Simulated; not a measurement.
Reactions of `O=CCBr`.

Isolated molecules relaxed with PBE0-D4/def2-TZVP; ΔE leaves out vibrations. CCSD(T)/CBS adds triple-zeta CCSD(T) − MP2 to the extrapolated MP2 energy (def2 sets, frozen cores). This one scheme is used for every species, atoms too. DFT in def2-TZVPP. No spin–orbit coupling; open shells (•) take unrestricted orbitals. Spin–orbit coupling would lower the free atoms: a little for C, O; clearly for Br. Elements past krypton have def2 core potentials. Bonds to Br, I, Se are less sure, by a few kJ/mol each and by 10 to 20 or more in all where they break to atoms, as the def2 sets lack core-valence functions. Scalar relativity is left out up to krypton. One conformer a species, not always the lowest.

```json
{"reaction": "`O=CCBr` + `c1cc[nH]c1` → `O=Cc1ccc[nH]1` + `CBr`", "PBE0-D4 (kcal/mol)": "-13.4", "ωB97M-V (kcal/mol)": "-11.2", "r2SCAN-D4 (kcal/mol)": "-14.6"}
{"reaction": "`O=CCBr` + HCl → `O=CCCl` + HBr", "PBE0-D4 (kcal/mol)": "2.2", "ωB97M-V (kcal/mol)": "2.0", "r2SCAN-D4 (kcal/mol)": "2.2"}
{"reaction": "`O=CCBr` + `B[SeH]` → `B[Se]C=O` + `CBr`", "PBE0-D4 (kcal/mol)": "-3.9", "ωB97M-V (kcal/mol)": "-2.5", "r2SCAN-D4 (kcal/mol)": "-5.3"}
{"reaction": "`O=CCBr` + `CBCl` → `CB(Cl)CBr` + `C=O`", "PBE0-D4 (kcal/mol)": "-5.1", "ωB97M-V (kcal/mol)": "-5.4", "r2SCAN-D4 (kcal/mol)": "-4.8"}
{"reaction": "`O=CCBr` → `CC(=O)Br`", "PBE0-D4 (kcal/mol)": "-15.7", "ωB97M-V (kcal/mol)": "-14.3", "r2SCAN-D4 (kcal/mol)": "-18.1"}
{"reaction": "`O=CCBr` + `OCF` → `O=CCOCF` + HBr", "PBE0-D4 (kcal/mol)": "5.1", "ωB97M-V (kcal/mol)": "4.4", "r2SCAN-D4 (kcal/mol)": "4.4"}
{"reaction": "`O=CCBr` → Br• + 2 C• + 3 H• + O•", "PBE0-D4 (kcal/mol)": "646.5", "ωB97M-V (kcal/mol)": "642.0", "r2SCAN-D4 (kcal/mol)": "645.0"}
{"reaction": "`O=CCBr` + HI → `BrCI` + `C=O`", "PBE0-D4 (kcal/mol)": "12.6", "ωB97M-V (kcal/mol)": "12.4", "r2SCAN-D4 (kcal/mol)": "13.0"}
{"reaction": "`O=CCBr` → `C=C(O)Br`", "PBE0-D4 (kcal/mol)": "7.4", "ωB97M-V (kcal/mol)": "8.0", "r2SCAN-D4 (kcal/mol)": "6.9"}
```

**Question.** Give the CCSD(T)/CBS values in the same order. (Estimate.)

**Answer.** The program gave: -10.8, 2.8, -2.7, -5.9, -13.6, 5.7, 642.4, 10.4, 8.2 kcal/mol.

Largest T1 diagnostic: 0.016, for `B[Se]C=O`.

Wall-clock times of runs on species here (2 to 12 atoms): PBE0-D4/def2-TZVPP single point (18 runs), 0.2 to 4.3 s each on 2 to 4 threads, plus one NVIDIA H100 GPU for one of the runs; PBE0-D4/def2-TZVP vibrational analysis (17 runs), 1.5 s to 3.4 min each on 2 to 4 threads, plus one NVIDIA H100 GPU for one of the runs. They ran on various AMD EPYC, Arm Neoverse and Intel Xeon processors (where recorded). Some hosts and some GPUs were shared, so the times are rough. The program was a development build.
